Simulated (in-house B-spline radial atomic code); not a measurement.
# Cm⁶⁺: [Xe] 4f14 5d10 (5f5/2)2 (5f7/2)2 (5g7/2)1 6s2 (6p1/2)2 (6p3/2)3 (an excited or competing configuration)

Computed with a radial B-spline atomic code at the basis-set limit: Dirac-Hartree-Fock, average of the jj configuration, Fermi nucleus of rms radius 5.81532 fm.

Z_r = [3n² - l(l+1)]/(2<r>); Z_e = n√(-2ε); the last column is Slater's effective charge. Values are occupation-weighted means over j. An effective charge above Z reflects the relativistic contraction of the inner shells.

```tsv
shell	electrons	ε (eV)	<r> (bohr)	Z_r	Z_e	Slater
1s	2	-129290	0.01281	117.12	97.48	95.70
2s	2	-24819	0.05288	113.46	85.42	91.85
2p	6	-20783	0.04978	100.45	78.17	91.85
3s	2	-6509.9	0.1378	97.94	65.62	84.75
3p	6	-5368.3	0.1421	87.98	59.59	84.75
3d	10	-4245	0.1313	79.99	52.99	74.85
4s	2	-1816.4	0.2984	80.43	46.22	68.25
4p	6	-1432.9	0.3203	71.81	41.05	68.25
4d	10	-1009.6	0.334	62.87	34.46	56.85
4f	14	-596.82	0.3272	55.01	26.49	45.45
5s	2	-497.38	0.616	60.87	30.23	38.35
5p	6	-371.24	0.687	53.13	26.12	38.35
5d	10	-223.66	0.7966	43.31	20.27	24.85
6s	2	-144.41	1.288	41.94	19.55	14.35
6p	5	-108	1.48	35.81	16.90	14.35
5f	4	-96.353	1.048	30.05	13.31	16.95
5g	1	-27.489	3.622	7.59	7.11	-
```

The least bound orbital is 5g7/2 at -27.49 eV, and it is also the most diffuse (<r> = 3.622 bohr).

For the 1s electron the small component carries 14.1 % of the norm, the zero-frequency Breit interaction raises the level by 593.9 eV, self-energy by 417.3 eV, and vacuum polarisation lowers it by 111 eV.

The calculation behind this took 1.6 s (wall time) on one thread (processor not recorded).
